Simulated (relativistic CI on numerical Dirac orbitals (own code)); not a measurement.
# Lv67+: sensitivity of the levels to the model

Base calculation: Dirac-Coulomb-Breit CI, KLI orbitals optimised for each configuration, QED by a radiative potential, unscaled Slater integrals.

CI space (outside the closed core [Ar] 3d10): 4s2 4p6 4d10 4f3, 4s2 4p6 4d9 4f4, 4s2 4p6 4d10 4f2 5s, 4s2 4p5 4d10 4f4, 4s2 4p6 4d10 4f 5s2, 4s2 4p6 4d10 4f2 5p, 4s2 4p4 4d10 4f5, 4s2 4p6 4d9 4f3 5s, 4s 4p6 4d10 4f4, 4s2 4p6 4d10 4f 5s 5p, 4s2 4p6 4d9 4f2 5s2, 4s2 4p6 4d10 4f2 5d, 4s2 4p6 4d9 4f3 5p, 4s2 4p6 4d10 4f 5s 5d, 4s2 4p6 4d10 4f 5p2, 4s2 4p6 4d10 4f2 5f, 4s2 4p6 4d10 4f2 5g, 4s2 4p6 4d10 4f 5p 5d, 4p6 4d10 4f5, 4s2 4p5 4d10 4f3 5s, 4s2 4p6 4d10 4f2 6s, 4s2 4p5 4d10 4f2 5s2, 4s2 4p6 4d10 4f 5d2, 4s2 4p6 4d10 4f2 6p, 4s2 4p6 4d10 4f2 6d, 4s2 4p6 4d10 4f2 6g, 4s 4p6 4d10 4f2 5s2, 4s2 4p6 4d10 4f2 7s, 4p6 4d10 4f4 5s. Levels of other configurations are missing.

Variants: (1) valence Slater integrals scaled by 0.9; (2) configuration mixing switched off. Shifts of the energy above 4s2 4p6 4d10 4f3 4I°_9/2, in cm⁻¹, for the lowest level and the first level of each name with at least 55 % of one term (blank where a level changes its place among those of its configuration and J or its character, or is not in the variant):

```csv
Level,Base,Δ(1),Δ(2)
4s2 4p6 4d10 4f3 4I°_9/2,0,0,0
4s2 4p6 4d10 4f3 4I°_11/2,414009,+2279,-552
4s2 4p6 4d10 4f3 2K°_13/2,492713,-5645,+92
4s2 4p6 4d10 4f3 4F°_5/2,496395,-5148,+1944
4s2 4p6 4d10 4f3 2L°_15/2,531963,-9992,+840
4s2 4p6 4d10 4f3 4D°_1/2,567961,-12169,+3174
4s2 4p6 4d10 4f3 4I°_13/2,860236,+878,-612
4s2 4p6 4d10 4f3 2H°_11/2,922493,-4793,+960
4s2 4p6 4d10 4f3 4G°_9/2,968102,-8938,+2545
4s2 4p6 4d10 4f3 2D°_5/2,968254,-8494,+1643
4s2 4p6 4d10 4f3 2P°_1/2,991718,-10717,+1951
4s2 4p6 4d10 4f3 2I°_13/2,994193,-12368,+806
4s2 4p6 4d10 4f3 2L°_17/2,1003143,-13772,+1395
```

At this charge energies of transitions that change n are usually good to better than 1 %, and those within a shell (Δn = 0) to a few per cent.

Ionisation energy from the two ground configurations alone: base 4656.52 eV.

LS names give the leading component of a level, which can be under half, so a name can repeat, a term be missing and a line seem to break the LS rules.

Timing: 3 timed runs behind this needed 15 s of wall time each, on one thread (processor not recorded).
